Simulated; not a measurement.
Reactions of CH6AlB, SMILES `B[CH2][AlH2]`.

Computed with an electronic-structure code on PBE0-D4/def2-TZVP structures; ΔE is electronic, products minus reactants. CCSD(T)/CBS adds triple-zeta CCSD(T) − MP2 to the extrapolated MP2 energy (def2 sets, frozen cores). This one scheme is used for every species. Functionals use def2-TZVPP. Elements past krypton have def2 core potentials. For Ga, Ge, Se, Sn outer-core shells are correlated without core-valence functions, which leaves a few kJ/mol of doubt a bond. Scalar relativity is left out up to krypton. Each species was taken in one conformer, which may not be the lowest. Close contacts that the SMILES don't draw, and that count in the energies: H···Al 1.86 Å in `N[SiH2]B[CH2][AlH2]`; O···B 1.68 Å in `BCO`.

| reaction | CCSD(T)/CBS(def2) (kJ/mol) |
| --- | --- |
| `B[CH2][AlH2]` + `[OH][GaH2]` → `B[O][GaH2]` + `[CH3][AlH2]` | -91 |
| `B[CH2][AlH2]` + `[CH3][SnH3]` → `[CH3][SnH2][CH2][AlH2]` + BH₃ | ? |
| `B[CH2][AlH2]` + `[SiH3]OCCCl` → `[AlH2][O]CCCl` + `BC[SiH3]` | -32 |
| `B[CH2][AlH2]` + `OC(F)F` → `BCOC(F)F` + `[AlH3]` | 142 |
| `B[CH2][AlH2]` + `N=C([SiH3])[SiH2]N` → `N[SiH2]B[CH2][AlH2]` + `N=C[SiH3]` | -15 |
| `B[CH2][AlH2]` + `C=CB(O)[SeH]` → `OB[CH2][AlH2]` + `C=CB[SeH]` | -25 |
| `B[CH2][AlH2]` + `C[Se][SiH2]O` → `C[Se][AlH2]` + `BC[SiH2]O` | -40 |
| `B[CH2][AlH2]` + `COCO` → `BCO` + `CO[CH2][AlH2]` | ? |
| `B[CH2][AlH2]` + `[SiH3]S` → `BS[SiH3]` + `[CH3][AlH2]` | -52 |
| `B[CH2][AlH2]` + `C[S][GeH3]` → `B[CH2][AlH][GeH3]` + CH₃SH | ? |

**Question.** Fill in the missing values. (Best estimate.)

**Answer.** The program gave: `B[CH2][AlH2]` + `[CH3][SnH3]` → `[CH3][SnH2][CH2][AlH2]` + BH₃: +40.1 kJ/mol; `B[CH2][AlH2]` + `COCO` → `BCO` + `CO[CH2][AlH2]`: +111.5 kJ/mol; `B[CH2][AlH2]` + `C[S][GeH3]` → `B[CH2][AlH][GeH3]` + CH₃SH: +11.2 kJ/mol.

Largest T1 diagnostic: 0.016, for `B[O][GaH2]`.

Wall-clock times of runs on species here (4 to 14 atoms): PBE0-D4/def2-TZVPP single point (30 runs), 0.35 to 4.6 s each on 2 to 4 threads; PBE0-D4/def2-TZVP relaxation (30 runs), 1.1 s to 1.8 min each on 2 to 4 threads; CCSD(T)/def2-TZVPP single point (30 runs), 0.85 s to 14 min each on 2 to 4 threads, plus one NVIDIA H100 GPU for 2 of the runs; PBE0-D4/def2-TZVP vibrational analysis (22 runs), 3.5 s to 3.2 min each on 2 to 4 threads. They ran on various AMD EPYC, Arm Neoverse and Intel Xeon processors (where recorded). Some hosts and some GPUs were shared with other jobs. The program was a development build.
